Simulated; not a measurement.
The lead ion Pb2+, configuration [Hg].

All-electron calculation, Dirac Kohn-Sham, PBE, spin-unpolarised, spherical densities, point nucleus; speed of light set to 116.481 atomic units (0.85 times the physical value, a model run). Program: a radial shooting solver on a logarithmic mesh with Libxc functionals.

Energy parts (eV):
total: -589460.73
kinetic: 749778.23
electron-nucleus: -1550377.05
Hartree: 222169.68
exchange-correlation: -11031.58

Orbitals (lengths in bohr, moments of r in powers of bohr):
orbital  occ.  eigenvalue (eV)      <r>
1s1/2       2        -92796.35  0.01494
2s1/2       2        -17067.75  0.06217
2p1/2       2        -16359.62  0.05019
2p3/2       4        -12940.33  0.06315
3s1/2       2        -4117.795   0.1644
3p1/2       2        -3808.641   0.1549
3p3/2       4        -3040.904   0.1789
3d3/2       4        -2568.630   0.1552
3d5/2       6        -2423.917   0.1621
4s1/2       2        -955.7191   0.3652
4p1/2       2        -823.2638   0.3659
4p3/2       4        -633.9421   0.4164
4d3/2       4        -432.3873   0.4214
4d5/2       6        -401.2270   0.4369
5s1/2       2        -177.5415   0.8121
4f5/2       6        -145.1518   0.4543
4f7/2       8        -138.4016   0.4632
5p1/2       2        -132.0442   0.8662
5p3/2       4         -96.4677    1.000
5d3/2       4         -38.7332    1.268
5d5/2       6         -35.1617    1.333
6s1/2       2         -29.5202    2.061

The highest occupied level is 6s1/2 at -29.520 eV. The density falls to 0.001 e/bohr^3 at r = 3.60 bohr.

Run time: the run behind this took 0.2 s on one thread (processor not recorded).
